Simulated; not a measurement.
All-electron atom: In2+ in [Kr] 4d10 5s1. All-electron calculation, Dirac Kohn-Sham, revPBE, spin-unpolarised, spherical densities, finite nucleus; Fermi nuclear charge, rms radius 4.6156 fm. Program: a radial shooting solver on a logarithmic mesh with Libxc functionals.

Unscreened Slater integrals over Kohn-Sham orbitals (eV). Large and small components are both included. Empty in this configuration: 5p1/2.

| integral | value |
|---|---|
| F0(5s1/2,5s1/2) | 10.451 |
| F0(5s1/2,4d5/2) | 12.729 |
| G2(5s1/2,4d5/2) | 1.9409 |
| F0(5s1/2,4d3/2) | 12.754 |
| G2(5s1/2,4d3/2) | 1.8770 |
| F0(5s1/2,4p3/2) | 13.106 |
| G1(5s1/2,4p3/2) | 0.87499 |
| F0(5s1/2,5p1/2) | 9.4556 |
| G1(5s1/2,5p1/2) | 6.2664 |
| F0(4d5/2,4d5/2) | 21.090 |
| F2(4d5/2,4d5/2) | 10.519 |
| F4(4d5/2,4d5/2) | 6.8923 |
| F0(4d5/2,4d3/2) | 21.224 |
| F2(4d5/2,4d3/2) | 10.586 |
| G2(4d5/2,4d3/2) | 10.579 |
| G4(4d5/2,4d3/2) | 6.9335 |
| F0(4d5/2,4p3/2) | 23.291 |
| F2(4d5/2,4p3/2) | 11.592 |
| G1(4d5/2,4p3/2) | 14.673 |
| G3(4d5/2,4p3/2) | 8.9949 |
| F0(4d5/2,5p1/2) | 10.909 |
| G3(4d5/2,5p1/2) | 1.0306 |
| F0(4d3/2,4d3/2) | 21.361 |
| F2(4d3/2,4d3/2) | 10.657 |
| F0(4d3/2,4p3/2) | 23.471 |
| F2(4d3/2,4p3/2) | 11.719 |
| G1(4d3/2,4p3/2) | 14.862 |
| G3(4d3/2,4p3/2) | 9.1163 |
| F0(4d3/2,5p1/2) | 10.925 |
| G1(4d3/2,5p1/2) | 1.1780 |
| F0(4p3/2,4p3/2) | 26.288 |
| F2(4p3/2,4p3/2) | 13.775 |
| F0(4p3/2,5p1/2) | 11.149 |
| G2(4p3/2,5p1/2) | 0.56816 |
| F0(5p1/2,5p1/2) | 8.7348 |

The run behind this took 0.12 s of wall time on one thread (processor not recorded).
